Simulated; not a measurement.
Reactions of `B[BH][GeH3]`.

Computed with an electronic-structure code on PBE0-D4/def2-TZVP structures; ΔE is electronic, products minus reactants. CCSD(T)/CBS adds triple-zeta CCSD(T) − MP2 to the extrapolated MP2 energy (def2 sets, frozen cores). This one scheme is used for every species. def2 core potentials past Kr. For Ge, In outer-core shells are correlated without core-valence functions, which leaves a few kJ/mol of doubt a bond. Scalar relativity is left out up to krypton. One conformer a species, not always the lowest.

(1) Order these by ΔE at CCSD(T)/CBS, lowest first. (An estimate is asked.)
A. `B[BH][GeH3]` + `O=C[SiH2][CH2][InH2]` → `B[SiH2][CH2][InH2]` + `O=C[BH][GeH3]`
B. `B[BH][GeH3]` + `NC1=C[SiH2]1` → `[GeH3][NH]C1=C[SiH2]1` + `BB`
C. `B[BH][GeH3]` + `CCC[SiH2]O` → `O[SiH2][CH2][GeH3]` + `BBCC`
D. `B[BH][GeH3]` + HCl → `BBCl` + GeH₄
E. `B[BH][GeH3]` + `O[SiH2]OC[SiH3]` → `O[SiH2][BH][GeH3]` + `BOC[SiH3]`
F. `B[BH][GeH3]` + CH₃SH → `CS[BH][GeH3]` + BH₃
G. `B[BH][GeH3]` + NH₃ → `BBN` + GeH₄

Largest T1 diagnostic: 0.018, for `O=C[BH][GeH3]`.

## Answers

(1) G (-115.4 kJ/mol), F (-101.9 kJ/mol), D (-81.1 kJ/mol), C (-33.3 kJ/mol), E (-16.0 kJ/mol), B (-2.7 kJ/mol), A (+16.3 kJ/mol).

Wall times of runs on species here: PBE0-D4/def2-TZVP vibrational analysis (16 runs), 1.5 s to 4.9 min each. They ran on 2 to 4 threads of various AMD EPYC, Arm Neoverse and Intel Xeon processors (where recorded). Some shared hosts; development build.
